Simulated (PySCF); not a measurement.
## Finite-field polarisability of S²⁺ (sulfur, charge +2)

[Ne] 3s2 3p2, high-spin 3P determinant. All numbers are calculated (PySCF 2.14, scalar relativity by spin-free X2C-1e, in x2c-QZVPPall with one added diffuse shell each of s, p, d, f type (10s7p5d3f1g, 86 functions)). Frozen: [Ne]. Energy changes in a uniform field (μhartree):

```
axis  F (au)        HF       MP2      CCSD   CCSD(T)
   x  0.0051  -100.111   -96.266   -95.937   -95.868
   x  0.0102  -400.460  -385.095  -383.774  -383.500
   y  0.0052   -99.200   -96.397   -95.494   -95.394
   y  0.0104  -396.850  -385.644  -382.032  -381.632
```

By symmetry the remaining axis equals y.

Question: Derive α along x at CCSD(T) from the two fields.

Answer: With ΔE = −αF²/2 − γF⁴/24, α = −(16 ΔE(F) − ΔE(2F))/(6F²) = 7.371 bohr³.

Question: And the mean polarisability at each level?

Answer: The components xx, yy, zz at CCSD(T) are 7.371, 7.055, 7.055, the third axis being equal by symmetry to one of the two computed. Means: HF 7.457, MP2 7.220, CCSD 7.167, CCSD(T) 7.161 bohr³.
